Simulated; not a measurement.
Geometry optimisation, DFT PBE-D3(BJ), scalar-relativistic, plane waves, PAW.

Input:

```yaml
crystal:
  lattice:
    - [7.67918, 0.0, 0.0]
    - [3.83959, 6.650365, 0.0]
    - [0.0, 0.0, 18.128765]
  atoms:
    - { symbol: H, position: [0.1666667, 0.1666667, 0.055161] }
    - { symbol: H, position: [0.6666667, 0.1666667, 0.055161] }
    - { symbol: H, position: [0.1666667, 0.6666667, 0.055161] }
    - { symbol: H, position: [0.6666667, 0.6666667, 0.055161] }
    - { symbol: Si, position: [0.1666667, 0.1666667, 0.1379024] }
    - { symbol: Si, position: [0.6666667, 0.1666667, 0.1379024] }
    - { symbol: Si, position: [0.1666667, 0.6666667, 0.1379024] }
    - { symbol: Si, position: [0.6666667, 0.6666667, 0.1379024] }
    - { symbol: Si, position: [-0.1666667, 0.3333333, 0.181135] }
    - { symbol: Si, position: [0.3333333, 0.3333333, 0.181135] }
    - { symbol: Si, position: [-0.1666667, 0.8333333, 0.181135] }
    - { symbol: Si, position: [0.3333333, 0.8333333, 0.181135] }
    - { symbol: Si, position: [-0.1666667, 0.3333333, 0.3108326] }
    - { symbol: Si, position: [0.3333333, 0.3333333, 0.3108326] }
    - { symbol: Si, position: [-0.1666667, 0.8333333, 0.3108326] }
    - { symbol: Si, position: [0.3333333, 0.8333333, 0.3108326] }
    - { symbol: Si, position: [0.0, 0.0, 0.3540652] }
    - { symbol: Si, position: [0.5, 0.0, 0.3540652] }
    - { symbol: Si, position: [0.0, 0.5, 0.3540652] }
    - { symbol: Si, position: [0.5, 0.5, 0.3540652] }
    - { symbol: F, position: [0.5, 0.0, 0.4483904] }
    - { symbol: F, position: [0.0, 0.5, 0.4483904] }
    - { symbol: F, position: [0.5, 0.5, 0.4483904] }
    - { symbol: B, position: [0.4906557, 0.2419649, 0.5223061], spin: 1.0 }
    - { symbol: F, position: [0.4695415, 0.0829137, 0.5331453] }
    - { symbol: F, position: [0.6708161, 0.2208537, 0.5331453] }
    - { symbol: F, position: [0.3316094, 0.4221274, 0.5331453] }
magnetization:
  spin_polarized: true
basis:
  ecutwfc: 420.0
kpoints:
  mp_grid: { grid: [2, 2, 1] }
hamiltonian:
  xc: pbe
  dispersion: d3bj
  pseudopotentials: { kind: paw, paw: { folder: soft_1 } }
scf:
  occupations: { method: gaussian, width: 0.02 }
  lower_state_search: "off"
relax:
  f_tol: 0.03
  max_steps: 60
  adjacent_minimum: "off"
  constraints: [{ sites: [0, 1, 2, 3, 4, 5, 6, 7] }]
```

Command:

```bash
$ dft run input.yaml --threads 4 --pin off --max-ram 10240MiB --backend cpu --events-out ev --progress --plain --runs-dir out
```

Q: Where does it end, and by what steps?

A: The run converged. The force dipped under the threshold on the way, but the program's further checks kept it going. Limits of this set-up: thin slab, slab without dipole correction, a typed lattice constant that wasn't relaxed here. After 29 steps the energy has fallen by 3.997 eV; F25 moved furthest, 1.94 Å. The start is strongly strained (largest force component 12 eV/Å).

```
step  energy less start (eV)  largest force component (eV/Å)  accepted
   0                  0.0000                          11.915       yes
   2                 -3.4739                           1.156       yes
   4                 -3.8266                           0.688       yes
   6                 -3.9403                           0.151       yes
   8                 -3.9699                           0.089       yes
  10                 -3.9784                           0.059       yes
  12                 -3.9621                           0.607        no
  14                 -3.9859                           0.091       yes
  16                 -3.9896                           0.264       yes
  18                 -3.9926                           0.213       yes
  20                 -3.9930                           0.074       yes
  22                 -3.9958                           0.072       yes
  24                 -3.9963                           0.062       yes
  26                 -3.9966                           0.028       yes
  28                 -3.9966                           0.044        no
  29                 -3.9967                           0.011       yes
```

```xyz
27
Lattice="7.6792 0.0000 0.0000 3.8396 6.6504 0.0000 0.0000 0.0000 18.1288" Properties=species:S:1:pos:R:3
H 1.920 1.108 1.000
H 5.759 1.108 1.000
H 3.840 4.434 1.000
H 7.679 4.434 1.000
Si 1.920 1.108 2.500
Si 5.759 1.108 2.500
Si 3.840 4.434 2.500
Si 7.679 4.434 2.500
Si 0.000 2.221 3.258
Si 3.840 2.217 3.254
Si 1.916 5.540 3.257
Si 5.763 5.540 3.248
Si 0.003 2.212 5.610
Si 3.841 2.220 5.603
Si 1.929 5.544 5.609
Si 5.756 5.539 5.593
Si 0.008 -0.001 6.310
Si 3.836 -0.002 6.338
Si 1.921 3.325 6.362
Si 5.762 3.325 6.358
F 3.804 -0.006 7.977
F 1.926 3.327 7.989
F 5.751 3.344 7.984
B 5.263 0.359 10.099
F 4.931 -0.819 10.599
F 6.334 0.462 9.317
F 4.587 1.443 10.436
```

Whether the end is a true minimum wasn't checked by a vibrational analysis.

Time of the run: 5 min on 4 threads of Arm Neoverse V1 (shared host), peak memory 2 GiB.
